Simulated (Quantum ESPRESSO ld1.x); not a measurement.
Results of a calculation; reference values are marked as such.
Q: Species: Bk XLVIII. Configuration: [Kr] 4d10 4f4. Code: ld1.x of Quantum ESPRESSO 7.5. Model: Dirac Kohn-Sham, PW91, spin-unpolarised, spherical densities, point nucleus; open shells are shared between the two j in proportion to 2j + 1. Some entries of the table are withheld. Estimate them.

| orbital | occ. | eigenvalue (eV) | <r> (bohr) | r(max) (bohr) |
|---|---|---|---|---|
| 1s1/2 | 2 | -134146.948 | 0.01257 | 0.007332 |
| 2s1/2 | 2 | -27281.417 | 0.05192 | 0.04462 |
| 2p1/2 | 2 | -26413.390 | 0.04174 | 0.03136 |
| 2p3/2 | 4 | -21407.952 | 0.05269 | 0.04098 |
| 3s1/2 | 2 | -8544.212 | 0.1350 | 0.1261 |
| 3p1/2 | 2 | -8156.070 | 0.1264 | 0.1164 |
| 3p3/2 | 4 | -6972.315 | 0.1455 | 0.1352 |
| 3d3/2 | 4 | -6381.785 | 0.1251 | 0.1035 |
| 3d5/2 | 6 | -6148.968 | 0.1306 | 0.1084 |
| 4s1/2 | 2 | -3605.812 | 0.2806 | 0.2736 |
| 4p1/2 | 2 | -3429.992 | 0.2765 | 0.2684 |
| 4p3/2 | 4 | -3070.288 | 0.3077 | 0.3005 |
| 4d3/2 | 4 | (1) | (2) | 0.2847 |
| 4d5/2 | 6 | (3) | (4) | 0.2932 |
| 4f5/2 | 1.71429 | -2400.706 | 0.2783 | 0.2383 |
| 4f7/2 | 2.28571 | -2379.684 | 0.2820 | 0.2417 |

A: 
(1) 4d3/2 eigenvalue (eV): -2801.438
(2) 4d3/2 <r> (bohr): 0.2967
(3) 4d5/2 eigenvalue (eV): -2732.236
(4) 4d5/2 <r> (bohr): 0.3052

Time and hardware: the run behind this took 1.5 s of wall time on one thread (processor not recorded).
